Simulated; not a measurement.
Problem. The mean radii <r> (bohr) of the occupied orbitals of an atom or ion are listed with their occupations. Method: non-relativistic Kohn-Sham, LDA (Slater exchange, Perdew-Wang correlation), spin-unpolarised, spherical densities, point nucleus; computed with a radial shooting solver on a logarithmic mesh with Libxc functionals.

orbital  occ.      <r>
1s          2  0.01627
2s          2  0.06804
2p          6  0.05736
3s          2   0.1693
3p          6   0.1604
3d         10   0.1389
4s          2   0.3600
4p          6   0.3590
4d         10   0.3543
4f         14   0.3390
5s          2   0.7172
5p          6   0.7394
5d          7   0.7910

Name the element and its charge.

Solution. Z = 93, neptunium, charge +18: Np18+ in [Xe] 4f14 5d7. The 1s radius gives Z: for a bare nucleus <r> = 1.5/Z, 0.01613 bohr for Z = 93, and screening makes it slightly larger (0.01627 here). The occupations add up to 75, and the charge is Z minus that.

Timing: the calculation behind this took 0.11 s of wall time on one thread (processor not recorded).
